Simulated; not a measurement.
Two members of one family (Series Cp2ZrX2), computed with an electronic-structure code in the gas phase; def2 core potentials for Zr, no spin–orbit coupling. The two geometries come from different levels. Binding counts from free atoms in the multiplicity of their measured ground term, without zero-point energy. Names give formal oxidation states. A dash marks a value that wasn't run or was left out as unsound. The structures are stationary points that may keep the symmetry of their start.

First: ZrCp2(OH)2 (singlet, charge 0, r2SCAN-D4/def2-SVP geometry).

| atom | x (Å) | y (Å) | z (Å) |
| --- | --- | --- | --- |
| Zr1 | 0.394 | 0.329 | -0.089 |
| C2 | -0.584 | -1.100 | 1.787 |
| C3 | 0.149 | -0.071 | 2.424 |
| C4 | 1.526 | -0.263 | 2.130 |
| C5 | 1.642 | -1.419 | 1.319 |
| C6 | 0.340 | -1.931 | 1.088 |
| H7 | -1.665 | -1.237 | 1.827 |
| H8 | -0.267 | 0.753 | 3.006 |
| H9 | 2.340 | 0.388 | 2.452 |
| H10 | 2.566 | -1.834 | 0.914 |
| H11 | 0.094 | -2.817 | 0.500 |
| C12 | -0.580 | 1.036 | -2.349 |
| C13 | -1.455 | 1.571 | -1.371 |
| C14 | -2.078 | 0.489 | -0.697 |
| C15 | -1.605 | -0.720 | -1.283 |
| C16 | -0.677 | -0.381 | -2.298 |
| H17 | 0.079 | 1.602 | -3.008 |
| H18 | -1.610 | 2.627 | -1.151 |
| H19 | -2.807 | 0.573 | 0.112 |
| H20 | -1.907 | -1.730 | -1.002 |
| H21 | -0.105 | -1.079 | -2.910 |
| O22 | 0.683 | 2.171 | 0.630 |
| H23 | 0.624 | 2.953 | 0.070 |
| O24 | 2.010 | 0.087 | -1.236 |
| H25 | 2.894 | 0.002 | -0.864 |

```
              level  HOMO (eV)  LUMO (eV)  gap (eV)  binding per atom (eV)
    PBE-D4/def2-SVP      -5.53      -1.15      4.38                      –
   PBE-D4/def2-TZVP      -5.57      -1.27      4.31                      –
r2SCAN-D4/def2-TZVP      -5.76      -1.09      4.66                      –
   PBE0-D4/def2-SVP      -6.61      -0.29      6.33                   5.04
  PBE0-D4/def2-TZVP      -6.59      -0.37      6.23                   4.98
```

Metal–donor distances: 10 × C 2.55 to 2.57 Å, 2 × O 2.00 Å.

Second: ZrCp2(CN)2 (singlet, charge 0, PBE-D4/def2-SVP geometry).

Cartesian coordinates in Å:
```
Zr -0.136 0.312 -0.223
C -0.942 -1.766 0.916
C -1.560 -1.751 -0.368
C -2.465 -0.645 -0.409
C -2.405 0.023 0.846
C -1.451 -0.660 1.664
H -0.213 -2.503 1.272
H -1.372 -2.455 -1.188
H -3.082 -0.356 -1.269
H -2.975 0.913 1.132
H -1.174 -0.386 2.689
C 1.928 -0.230 1.054
C 2.017 1.166 0.785
C 2.141 1.335 -0.627
C 2.164 0.043 -1.230
C 2.016 -0.927 -0.195
H 1.839 -0.689 2.046
H 1.971 1.974 1.524
H 2.192 2.294 -1.156
H 2.256 -0.164 -2.303
H 2.006 -2.015 -0.333
C -0.479 0.323 -2.439
N -0.680 0.354 -3.602
C -0.662 2.360 0.526
N -0.934 3.450 0.888
```

Task: Estimate the same table for the second.

Result: 
```tsv
level	HOMO (eV)	LUMO (eV)	gap (eV)	binding per atom (eV)
PBE-D4/def2-SVP	-6.77	-3.67	3.10	–
PBE-D4/def2-TZVP	-6.80	-3.76	3.04	–
r2SCAN-D4/def2-TZVP	-6.99	-3.67	3.32	–
PBE0-D4/def2-SVP	-7.85	-2.91	4.94	5.32
PBE0-D4/def2-TZVP	-7.83	-2.95	4.87	5.25
```

Metal–donor distances: 12 × C 2.24 to 2.53 Å.

Cost: 25 timed runs behind this (inputs of 25 atoms) took 6 s to 1.8 min of wall time each (median 13 s), on 2 to 4 threads of AMD EPYC 7R13 or Arm Neoverse V1, plus one NVIDIA H100 GPU for 13 of the runs. Of these: PBE-D4/def2-TZVP single point (5 runs), 6.5 to 17 s each on 2 to 4 threads, plus one NVIDIA H100 GPU for 4 of the runs; r2SCAN-D4/def2-TZVP single point (3 runs), 6 to 28 s each on 2 to 4 threads, plus one NVIDIA H100 GPU for 2 of the runs; PBE-D4/def2-SVP relaxation, 19 s on one NVIDIA H100 GPU, with 2 threads; r2SCAN-D4/def2-SVP relaxation, 72 s on 4 threads. The times give a sense of scale, and aren't a controlled comparison. The hosts and some GPUs were shared with other jobs. The program was a development build.
